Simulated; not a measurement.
Four-centre ligand exchange

Start structure (C₂H₁₀OSi, singlet), relaxed at PBE0-D4/def2-TZVP:

```json
{"atom": "Si1", "x (Å)": "-0.6466", "y (Å)": "0.5103", "z (Å)": "-0.2686"}
{"atom": "O2", "x (Å)": "0.3905", "y (Å)": "1.5902", "z (Å)": "0.4432"}
{"atom": "C3", "x (Å)": "-1.1813", "y (Å)": "-0.8098", "z (Å)": "0.9364"}
{"atom": "C4", "x (Å)": "0.2834", "y (Å)": "-0.2054", "z (Å)": "-1.7084"}
{"atom": "H5", "x (Å)": "-1.8660", "y (Å)": "1.2327", "z (Å)": "-0.7441"}
{"atom": "H6", "x (Å)": "2.4629", "y (Å)": "0.1934", "z (Å)": "1.2210"}
{"atom": "H7", "x (Å)": "2.9661", "y (Å)": "-0.3167", "z (Å)": "1.4357"}
{"atom": "H8", "x (Å)": "0.0430", "y (Å)": "2.1376", "z (Å)": "1.1478"}
{"atom": "H9", "x (Å)": "-1.7079", "y (Å)": "-0.3808", "z (Å)": "1.7931"}
{"atom": "H10", "x (Å)": "-1.8598", "y (Å)": "-1.5196", "z (Å)": "0.4545"}
{"atom": "H11", "x (Å)": "-0.3189", "y (Å)": "-1.3659", "z (Å)": "1.3132"}
{"atom": "H12", "x (Å)": "-0.3365", "y (Å)": "-0.9209", "z (Å)": "-2.2549"}
{"atom": "H13", "x (Å)": "0.5893", "y (Å)": "0.5801", "z (Å)": "-2.4027"}
{"atom": "H14", "x (Å)": "1.1820", "y (Å)": "-0.7253", "z (Å)": "-1.3664"}
```

The step: C₂H₈OSi (C[SiH](C)O) + H₂ → C₂H₈Si (C[SiH2]C) + H₂O; bonds formed: Si1–H7, O2–H6; bonds broken: Si1–O2, H6–H7. Computed with an electronic-structure code (basis: def2-TZVPP and def2-QZVPP); correlated methods freeze the cores. Extrapolation: Hartree–Fock as exp(−7.88 √X), correlation as X^−2.97. Energies below are by CCSD(T) at an estimated basis limit (MP2 extrapolated from triple and quadruple zeta, plus CCSD(T) − MP2 in triple zeta).

What are the electronic barrier and the energy of the step, from the start structure to the end structure? (Judge from chemistry; the value comes from the calculation.)

Computed: Barrier 243.3 kJ/mol; step energy 71.7 kJ/mol (uphill); reverse barrier, their difference, 171.6 kJ/mol. Barrier and step energy count from the start structure, the reverse barrier from the end structure.

The saddle point: One imaginary mode of 1050i cm⁻¹.
| pair | start (Å) | saddle (Å) | end (Å) |
| --- | --- | --- | --- |
| Si1–H7 | 4.08 | 1.77 | 1.50 |
| O2–H6 | 2.62 | 1.10 | 0.96 |
| Si1–O2 | 1.66 | 1.91 | 3.43 |
| H6–H7 | 0.75 | 1.17 | 2.43 |

Zero-point energy (harmonic, PBE0-D4): ZPE is 283.5 kJ/mol at the start and 289.9 kJ/mol at the saddle, so the barrier goes from 243.3 to 249.6 kJ/mol.

No T1 diagnostic of these runs exceeds 0.011.

For scale, one of the runs: CCSD(T)/def2-TZVPP, 275 basis functions, launched by `dft run in.yaml --threads 8 --pin off --events-out ev --progress --plain --max-ram 19148MiB`. Hardware: 8 CPU threads of an Intel Xeon 6975P-C, shared host. Wall time 24 s; peak host memory 8.4 GiB.
